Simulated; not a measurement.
Eight cases of atomisation energy with Al to Br (electronic energies, kJ/mol), geometries: B3LYP-D3(BJ)/def2-TZVP. Functionals by the program in def2-TZVPD; columns hold the difference against the high level (AFQMC by cisd_afqmc): A = CCSD(T)/CBS(cc-pV(Q+d)Z,cc-pV(5+d)Z) + [CCSDT(Q) - CCSD(T)]/cc-pV(D+d)Z + core + X2C; B = CCSD(T)/CBS(cc-pV(Q+d)Z,cc-pV(5+d)Z) + [CCSDT(Q) - CCSD(T)]/cc-pV(T+d)Z + core + X2C; C = CCSD(T)/CBS(cc-pV(T+d)Z,cc-pV(Q+d)Z) + [CCSDT(Q) - CCSD(T)]/cc-pV(D+d)Z + core + X2C; D = CCSD(T)/CBS(cc-pVQZ,cc-pV5Z) + [CCSDT(Q) - CCSD(T)]/cc-pVTZ; E = CCSD(T)/CBS(cc-pVTZ,cc-pVQZ) + [CCSDT(Q) - CCSD(T)]/cc-pVTZ + [CCSDTQ - CCSDT(Q)]/cc-pVDZ. The cases were drawn at random from those of this class that have a high level and all functionals, leaving out states under which another spin lies or may lie. Left out are anions, K, Ca, elements past Kr, ionisation of Li, Na and Mg, pi-pi* triplets of linear molecules and other triplets made from a closed-shell parent. Runs that doubt their state, and full CI more than 15 mEh from coupled cluster, are set aside; a case stays where another high level and all functionals remain. AFQMC serves as high level only in triple zeta or larger, with a steady walk, a bar under 0.8 kcal/mol and agreement with other high levels or trials where they ran; where none ran, an unstable determinant or (outside 3d species) a high T1 diagnostic also bars it, so strongly correlated cases are thinned. No case was kept or dropped by the size of a functional's miss. Each difference is the functional minus the high level; affinities count positive where energy is released, gaps as the second state minus the first. Open shells are spin-unrestricted; no spin-orbit coupling. Correlated methods leave the cores frozen (noble-gas shells, and filled d and f shells in the p block). Rows without X2C or -DK are non-relativistic. CBS(X,Y): correlation extrapolated as X^-3, Hartree-Fock from the larger set (Q,5: extrapolated as (X+1)exp(-9√X)). A bracket is a step between two methods taken in the basis named. The functionals are non-relativistic, so their misses hold any scalar relativity. 'core' is core correlation in cc-pwCVTZ (1s frozen past Ne), 'X2C' scalar relativity in cc-pVTZ-DK, both at CCSD(T). For partners of very few electrons the exact lower level stands in for a higher one. The restricted determinant of H4Si2 ([SiH][SiH3], singlet) is unstable towards broken spin symmetry in at least one set run.

```tsv
case	level	value
Si2H4 (SMILES [SiH3][SiH])	B	1529.7
H2GeO2 (SMILES [OH][Ge][OH])	D	1785.7
AlNH3Cl (SMILES [AlH]([Cl])[NH2])	A	1911.3
AlO2H3 (SMILES [OH][AlH][OH])	A	2177.2
SiNH3F (SMILES [NH][SiH2]F, doublet)	C	1939.1
H3BPO (SMILES O[B]P, doublet)	C	1926.6
H3GeO (SMILES [GeH2][OH], doublet)	E	1386.0
H2BSO (SMILES S[B]O, doublet)	C	1734.5
```

Problem. Predict the difference of PBE, B3LYP, wB97M-V for each case and sum up.

Solution. 
| case | PBE | B3LYP | wB97M-V |
|---|---|---|---|
| Si2H4 (SMILES [SiH3][SiH]) | -35.4 | -13.1 | 4.6 |
| H2GeO2 (SMILES [OH][Ge][OH]) | 29.2 | -35.5 | -15.4 |
| AlNH3Cl (SMILES [AlH]([Cl])[NH2]) | -11.8 | -30.2 | 0.6 |
| AlO2H3 (SMILES [OH][AlH][OH]) | -22.3 | -49.1 | -20.3 |
| SiNH3F (SMILES [NH][SiH2]F, doublet) | 5.8 | -8.9 | -0.8 |
| H3BPO (SMILES O[B]P, doublet) | 48.8 | 2.2 | 13.6 |
| H3GeO (SMILES [GeH2][OH], doublet) | -0.6 | -22.0 | -14.4 |
| H2BSO (SMILES S[B]O, doublet) | 52.0 | -15.7 | 3.5 |
PBE: mean +8.2, mean absolute 25.7, median absolute 25.7, largest +52.0; B3LYP: mean -21.5, mean absolute 22.1, median absolute 18.9, largest -49.1; wB97M-V: mean -3.6, mean absolute 9.2, median absolute 9.1, largest -20.3 kJ/mol. PBE lies above in 4 and below in 4 of the eight.
